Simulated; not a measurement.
The numbers below are computed, except where a source is named.
Q: The mean radii <r> (bohr) of the occupied orbitals of an atom or ion are listed with their occupations. Code: a radial shooting solver on a logarithmic mesh with Libxc functionals. Model: scalar-relativistic Kohn-Sham, LDA (Slater exchange, VWN5 correlation), spin-polarised, spherical densities, finite nucleus; Fermi nuclear charge, rms radius of each element as measured or else 0.836 A^(1/3) + 0.57 fm.

orbital  occ.      <r>
1s down     1  0.01221
1s up       1  0.01221
2s up       1  0.05118
2s down     1  0.05118
2p up       3  0.04874
2p down     3  0.04874
3s up       1   0.1323
3s down     1   0.1323
3p up       3   0.1382
3p down     3   0.1382
3d up       5   0.1262
3d down     5   0.1262
4s up       1   0.2843
4s down     1   0.2843
4p up       3   0.3095
4p down     3   0.3095
4d up       5   0.3199
4d down     5   0.3198
4f up       7   0.3101
4f down     7   0.3100
5s up       1   0.5777
5s down     1   0.5771
5p up       3   0.6547
5p down     3   0.6538
5d up       5   0.7567
5d down     5   0.7560
6s up       1    1.259
6s down     1    1.266
6p up       3    1.566
6p down     3    1.581
5f up       7    1.085
5f down     3    1.100

Name the element and its charge. Open shells, if any, are filled with parallel spins first.

A: Z = 99, einsteinium, charge +3: Es3+ in [Rn] 5f10. The 1s radius gives Z: for a bare nucleus <r> = (2 gamma + 1)/(2Z) with gamma = sqrt(1 - (Z/c)^2), 0.01203 bohr for Z = 99, and screening makes it slightly larger (0.01221 here). The occupations add up to 96, and the charge is Z minus that.

Run time: the calculation behind this took 0.34 s of wall time on one thread (processor not recorded).
